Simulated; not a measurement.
The same path of C$_{2}$H$_{3}$ClSi (7 atoms, charge 0, multiplicity 1) was run twice with different band settings. Made: C2–H5.

The calculation used RKS PBE-D4/def2-SVP.

Relaxed end points:

```xyz
7
Properties=species:S:1:pos:R:3
C -0.514 0.495 -1.886
C -0.160 0.212 -0.744
Si 0.384 -0.202 0.955
Cl -1.019 -1.446 1.857
H -0.825 0.746 -2.892
H 0.501 1.052 1.766
H 1.695 -0.925 0.898
```

```xyz
7
Properties=species:S:1:pos:R:3
C -0.090 0.165 -2.312
C -0.060 0.133 -1.023
Si 0.322 -0.153 0.775
Cl -1.141 -1.342 1.639
H -0.963 0.821 -1.429
H 0.352 1.161 1.490
H 1.642 -0.853 0.815
```

Common settings: movable images 5; climbing image yes; spring 5.0 eV/Å²; start path through a guess of the saddle point; force threshold 0.05 eV/Å; iteration limit 60; end points relaxed.

| run | optimiser | largest step |
| --- | --- | --- |
| 1 | quadratic models (default) | default |
| 2 | lbfgs | 0.02 Å |

(1) What does each run give, and how far can it be trusted?

Answers

(1) Run 1: converged after 16 iterations, highest image 1.996 eV above the first end. A vibrational analysis at the climbing image gives one clearly imaginary mode, 673i cm⁻¹: a first-order saddle point.
Run 2: not converged after 60 iterations, highest image 1.999 eV above the first end. The band didn't meet its force threshold, so its energies are provisional: the largest band force was still 0.51 eV/Å, and over the last iterations the top stayed at 2.00 eV.

Run times: 5 timed runs behind this (1 unconverged or failed) lasted 5.6 s to 4 min of wall time each (median 24 s), on one thread of Intel Xeon 6975P-C (Granite Rapids). For example: PBE-D4/def2-SVP relaxation (2 runs, 7 atoms), 5.6 to 13 s each; PBE-D4/def2-SVP vibrational analysis, 24 s; PBE-D4/def2-SVP path search (7 atoms), 73 s. Each time covers all that its run computed. The hosts were shared with other jobs. The program was a development build.
